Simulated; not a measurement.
The dubnium anion Db- inside a hard spherical wall (all orbitals vanish at R), configuration held at [Rn] 5f14 6d4 7s2 and not refilled when levels cross. Calculated with a radial shooting solver on a logarithmic mesh with Libxc functionals: scalar-relativistic Kohn-Sham, LDA (Slater exchange, VWN5 correlation), spin-polarised, spherical densities, finite nucleus; open shells are filled with parallel spins first (spin-orbit coupling, left out, can overturn this in heavy ions); Fermi nuclear charge, rms radius 5.96 fm (estimated from 0.836 A^(1/3) + 0.57 fm). Eigenvalues in eV for spin up, with the zero of energy where the potential of the charges vanishes at infinity; a dash marks a level that is unbound or too diffuse for the functional's potential to be trusted. A positive occupied level is held by the wall or, in an anion where self-interaction has pushed it up, behind a barrier. The pressure on the wall is -dE/dV.

R (bohr)  E (hartree)  kinetic (hartree)    e(6p)    e(5f)   e(7s)   e(6d)  e(7p, empty)  e(7d, empty)  pressure (GPa)
20        -39429.6719          49605.998  -31.462  -17.497  -1.887   1.761         1.899         2.459         0.00120
15        -39429.6705          49605.993  -31.173  -17.204  -1.660   2.009         2.350         3.689         0.00460
12        -39429.6681          49605.996  -30.892  -16.918  -1.455   2.247         2.755         5.052          0.0238
7         -39429.6082          49606.268  -28.593  -14.551   0.222   4.209         5.739        12.935            2.39
6         -39429.5254          49606.631  -26.864  -12.740   1.665   5.749         8.159        18.084            8.38
5         -39429.2993          49607.538  -23.787   -9.455   4.765   8.705        13.265        27.728            34.5
4         -39428.5904          49610.211  -18.208   -3.287  12.503  14.933        25.735        48.221             183

Run times: 7 timed runs behind this took 0.34 to 0.54 s of wall time each (median 0.37 s), on one thread (processor not recorded).
